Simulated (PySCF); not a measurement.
Structure problem from calculated spectra and properties.

Elements present: C, H and O. Monoisotopic mass: 118.0419 u.

| Property | Result |
| --- | --- |
| Polarisability | 92.3 au [CAM-B3LYP/def2-SVPD] |
| UV, strongest line | among the 10 lowest singlet transitions: S5 at 6.78 eV (183 nm, f = 0.436) [TDDFT CAM-B3LYP/def2-SVPD] |
| 13C NMR | chemical shifts (computed TMS as zero) by class: 158.2 (1 C), 149.6 (1 C), 131.7 (1 C), 129.2 (1 C), 128.1 (1 C), 126.4 (1 C), 116.4 (1 C), 111.9 (1 C) ppm [GIAO PBE0/pcSseg-1] |
| UV, first state | lowest singlet excitation: 5.14 eV (241 nm, f = 0.049) [TDDFT CAM-B3LYP/def2-SVPD] |
| Valence photoelectron | vertical ionisation energy: 8.41 eV [ΔSCF CAM-B3LYP/def2-SVPD] |
| Rotational structure | rotational constants A, B, C: 3.932, 1.666, 1.170 GHz [PBE0-D3(BJ)/def2-SVP] |
| Triplet | lowest triplet excitation (Tamm–Dancoff): 3.59 eV [TDA CAM-B3LYP/def2-SVPD] |

Gas-phase values; electronic properties from PySCF, density fitting. Levels stand in brackets. Geometry: PBE0-D3(BJ)/def2-SVP; no solvent, vibrations or thermal averaging. NMR values are class means; diastereotopic atoms form classes of their own.

Task: Which formula fits the mass and the elements?

Result: C8H6O (calculated 118.0419). No other formula that holds each of these elements comes within 0.0003 u with a fitting electron parity and a possible valence count.

Task: Propose a structure and show how it fits.

Result: Numbering: `[cH:1]1[cH:2][cH:3][c:4]2[o:5][cH:6][cH:7][c:8]2[cH:9]1`. Its formula, C8H6O, gives 6 degrees of unsaturation: 2 rings and 4 π bonds in the structure found (Kekulé form). 8 carbons fall into 8 classes; from least to most shielded: ring-fusion aromatic carbon [C4] (158.2 ppm), aromatic CH next to a ring oxygen [C6] (149.6 ppm), ring-fusion aromatic carbon [C8] (131.7 ppm), aromatic CH carbon [C2] (129.2 ppm), aromatic CH carbon [C1] (128.1 ppm), aromatic CH carbon [C9] (126.4 ppm), aromatic CH carbon [C3] (116.4 ppm), aromatic CH carbon [C7] (111.9 ppm). The first electron is taken from the HOMO, whose largest Löwdin shares are 0.18 on the aromatic CH next to a ring oxygen, 0.15 on each of 2 atoms of one kind (aromatic CH carbon) and 0.11 on an aromatic CH carbon. The optimised geometry has point group Cs and is an asymmetric top. Structure: benzofuran, `c1ccc2occc2c1`. Computed isomers that give other values at the same levels: `C#C/C=C\c1ccco1` (smallest rotational constant: 0.859 GHz; this holds for the one conformer computed); `c1ccc2cocc2c1` (lowest singlet excitation: 4.00 eV (310 nm, f = 0.109)); `C#Cc1cccc(O)c1` (rotational constant A: 3.411 GHz; this holds for the one conformer computed). The assignments are read from this structure; whether some other isomer fits the data as well wasn't checked.

Wall times with 15 atoms in the input: PBE0/pcSseg-1 NMR shielding, 26 s; PBE0-D3(BJ)/def2-SVP geometry optimisation (3 runs), 48 to 55 s each; TDDFT CAM-B3LYP/def2-SVPD (2 runs), 84 s to 3.3 min each. They ran on one thread of AMD EPYC 9R45 or Arm Neoverse V2 (where recorded). This isn't a like-for-like benchmark. Some hosts were shared with other jobs.
